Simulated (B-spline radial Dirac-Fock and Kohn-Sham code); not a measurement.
How the binding energies of Ra⁴⁴⁺ add up

System: the Ra⁴⁴⁺ ion in the configuration [Kr] 4d8; nuclear rms radius 5.7211 fm (A = 226).

The run's input, task.json:

```json
{"items": [{
  "Z": 88,
  "q": 44,
  "cfg": [[1, 0, 2], [2, 0, 2], [2, 1, 6], [3, 0, 2], [3, 1, 6], [3, 2, 10], [4, 0, 2], [4, 1, 6], [4, 2, 8]],
  "A": 226,
  "rrms": 5.7211,
  "do": ["binding"]
}]}
```

Run with: `python xray_run.py task.json out`

These are calculated numbers from an atomic code on a B-spline grid; the model is multi-electron Dirac-Fock with separately optimised hole states, Breit and Lamb-shift corrections added in first order. No correlation. Energies are counted from the vacuum level. Subshells whose hole state is unreliable or did not converge are left out.

All terms are in eV, carry their sign (relaxation lowers the binding energy) and add up to the binding energy; ⟨r⟩ is the mean radius of the orbital in the initial state.

```
subshell  −ε (Koopmans)  relaxation    Breit      QED  binding energy  ⟨r⟩ (bohr)
      1s       106660.1      -70.60  -412.73  -218.76        105958.0       0.015
      2s        21406.5      -30.91   -51.08   -35.17         21289.3       0.060
   2p1/2        20656.4      -36.26   -83.63    -2.04         20534.4       0.049
   2p3/2        17577.6      -31.16   -46.78    -4.36         17495.3       0.059
      3s         6865.4       -9.23   -10.67    -8.42          6837.1       0.156
   3p1/2         6530.5      -10.31   -17.45    -0.74          6502.0       0.147
   3p3/2         5808.3       -8.61    -9.39    -1.19          5789.1       0.163
      4s         3002.6       -1.59    -3.23    -2.59          2995.2       0.321
   4p1/2         2849.3       -1.72    -5.16    -0.21          2842.2       0.318
   4p3/2         2626.4       -1.41    -2.70    -0.37          2621.9       0.343
      4d         2361.8       -1.52    -1.68     0.10          2358.7       0.340
```

For the deepest level, K (1s), the Breit terms make up -0.390 % of the binding energy, QED -0.206 % and orbital relaxation -0.067 %.

Spin-orbit splittings: 2p 3039.2 eV, 3p 712.9 eV, 4p 220.3 eV.

Going to the tabulated ground configuration of the next ion removes an electron from N4,5 (4d), computed at 2358.7 eV. NIST lists 2338 ± 4 eV as the ionisation energy of this species (theoretical), -20.74 eV from the computed value. Where a p, d or f shell is open in either ion the computed value averages over both j values and all terms, while the table refers to the lowest levels; that difference holds spin-orbit splitting (largest in heavy or highly charged ions), term energies where several electrons share open shells, and correlation, and it can reach 10 % or more.
